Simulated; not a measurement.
`C[N](C)[InH2]` + `[OH][Ti]([OH])([F])[F]` → `C[O][Ti]([OH])([F])[F]` + `C[NH][InH2]`  (substitution at a C–N bond)

Program: an electronic-structure code. Geometries: PBE0-D4/def2-TZVP. ΔE: electronic, gas phase. CBS: MP2 limit from def2 TZ/QZ plus the TZ coupled-cluster correction, frozen cores. DFT in def2-TZVPP. Elements past krypton have def2 core potentials. For In, Ti outer-core shells are correlated without core-valence functions, which leaves a few kJ/mol of doubt a bond. Scalar relativity is left out up to krypton. One conformer a species, not always the lowest.

| level | ΔE (kcal/mol) |
| --- | --- |
| ωB97X-V | 2.4 |
| CCSD/CBS(def2) | 3.0 |

Q: What does CCSD(T)/CBS give? (Best estimate.)

A: The calculation gave: +3.1 kcal/mol. The listed levels differ from it by -0.7, -0.1 kcal/mol.

Largest T1 diagnostic among the species: 0.023, so the coupled-cluster value is less sure than usual.

In def2-TZVPP, CCSD(T) changes the Hartree–Fock value by +3.3 kcal/mol (the triples alone add +0.1 kcal/mol) and MP2 changes it by +4.3 kcal/mol. The D4 term adds +1.2 kcal/mol with B3LYP and +0.6 kcal/mol with PBE0; it sums over pairs of atoms, weighted by their polarisabilities, and B3LYP, whose exchange is more repulsive, gets the larger term.

B3LYP here is the variant with VWN-RPA as its local correlation; programs differ in this.

CCSD(T)/CBS has its own doubt, a few kJ/mol and more with outer-core shells, so smaller differences from it don't rank the levels.

Wall-clock times of runs on species here (7 to 12 atoms): PBE0-D4/def2-TZVPP single point (4 runs), 1.9 to 3.6 s each on 2 to 4 threads, plus one NVIDIA H100 GPU for one of the runs; PBE0-D4/def2-TZVP vibrational analysis (3 runs), 31 s to 2.3 min each on 2 to 4 threads, plus one NVIDIA H100 GPU for one of the runs. The processor was AMD EPYC 7R13 (where recorded). Some hosts and some GPUs were shared, so the times are rough. The program was a development build.
